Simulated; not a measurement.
Calculated with an electronic-structure code (gas phase, PBE0-D4/def2-TZVP geometries, no zero-point term in ΔE). CCSD(T)/CBS adds triple-zeta CCSD(T) − MP2 to the extrapolated MP2 energy (def2 sets, frozen cores). Functionals use def2-TZVPP. B3LYP here is the variant with VWN-RPA as its local correlation; programs differ in this. One conformer a species, not always the lowest.

Reaction (redistribution): `OBB[SiH3]` + `CCOB(C)Cl` → `CB(Cl)B[SiH3]` + `CCOBO`

`OBB[SiH3]`:

Z-matrix (Å, degrees):
```
Si
B 1 2.012
H 1 1.490 2 112.9
H 1 1.489 2 114.8 3 124.5
H 1 1.495 2 105.2 3 -117.3
B 2 1.661 1 123.2 3 -135.9
H 2 1.200 1 115.6 3 40.7
O 6 1.357 2 124.6 1 -88.2
H 6 1.215 2 116.4 1 90.0
H 8 0.960 6 113.4 2 178.6
```

`CCOB(C)Cl`:

Cartesian coordinates in Å:
```
C -0.326 -1.709 1.280
C -0.846 -1.182 -0.034
O -0.627 0.221 -0.137
B 0.447 0.808 -0.681
C 0.582 2.361 -0.710
Cl 1.756 -0.186 -1.390
H -0.785 -1.180 2.118
H -0.559 -2.772 1.375
H 0.758 -1.590 1.343
H -1.926 -1.322 -0.110
H -0.372 -1.694 -0.875
H 0.694 2.717 -1.738
H 1.486 2.675 -0.181
H -0.280 2.853 -0.257
```

`CB(Cl)B[SiH3]`:

Z-matrix (Å, degrees):
```
C
B 1 1.554
H 1 1.099 2 107.4
H 1 1.091 2 113.8 3 -118.5
H 1 1.093 2 112.2 3 116.4
Cl 2 1.783 1 118.9 3 -77.8
B 2 1.645 1 133.2 3 97.7
Si 7 2.013 2 121.9 1 -86.2
H 7 1.199 2 121.2 1 96.0
H 8 1.494 7 105.4 2 105.8
H 8 1.488 7 112.7 2 -136.7
H 8 1.488 7 114.1 2 -12.3
```

`CCOBO`:

```xyz
12

C    -0.181   -0.404   -1.672
C    -0.796   -0.328   -0.296
O    -0.119    0.630    0.501
B     0.633    0.265    1.568
O     1.280    1.215    2.289
H    -0.739   -1.103   -2.299
H    -0.194    0.576   -2.154
H     0.855   -0.744   -1.616
H    -0.767   -1.307    0.196
H    -1.842   -0.016   -0.360
H     0.745   -0.881    1.901
H     1.126    2.099    1.941
```

| level | ΔE (kJ/mol) | difference from CCSD(T)/CBS |
| --- | --- | --- |
| PBE-D4 | -9.9 | -2.1 |
| PBE0-D4 | -9.6 | -1.8 |
| r2SCAN | -10.9 | -3.1 |
| PBE0 | -10.0 | -2.2 |
| B3LYP | -10.0 | -2.2 |
| HF/def2-TZVPP | -10.1 | -2.3 |
| MP2/def2-TZVPP | -7.9 | -0.1 |
| SCS-MP2/def2-TZVPP | -7.2 | 0.6 |
| CCSD/def2-TZVPP | -7.3 | 0.5 |
| CCSD(T)/def2-TZVPP | -7.3 | 0.5 |
| HF/def2-QZVPP | -10.2 | -2.4 |
| MP2/def2-QZVPP | -8.3 | -0.5 |
| SCS-MP2/def2-QZVPP | -7.5 | 0.3 |
| HF/CBS(def2) | -10.2 | -2.4 |
| MP2/CBS(def2) | -8.4 | -0.6 |
| CCSD/CBS(def2) | -7.8 | 0.0 |
| CCSD(T)/CBS | -7.8 | 0 |

Largest T1 diagnostic among the species: 0.014.

CCSD(T)/CBS has its own doubt, a few kJ/mol and more with outer-core shells, so smaller differences from it don't rank the levels.

Wall times of runs on species here (10 to 14 atoms): PBE0-D4/def2-TZVPP single point (4 runs), 2.4 to 3.7 s each on 2 to 4 threads, plus one NVIDIA H100 GPU for one of the runs; MP2/def2-QZVPP single point (4 runs), 5.5 to 25 s each on 2 to 4 threads, plus one NVIDIA H100 GPU for one of the runs; PBE0-D4/def2-TZVP relaxation (4 runs), 19 s to 1.9 min each on 2 to 4 threads, plus one NVIDIA H100 GPU for one of the runs; PBE0-D4/def2-TZVP vibrational analysis, 2.2 min on 2 threads. They ran on various AMD EPYC, Arm Neoverse and Intel Xeon processors. The hosts and some GPUs were shared, and the program was a development build.
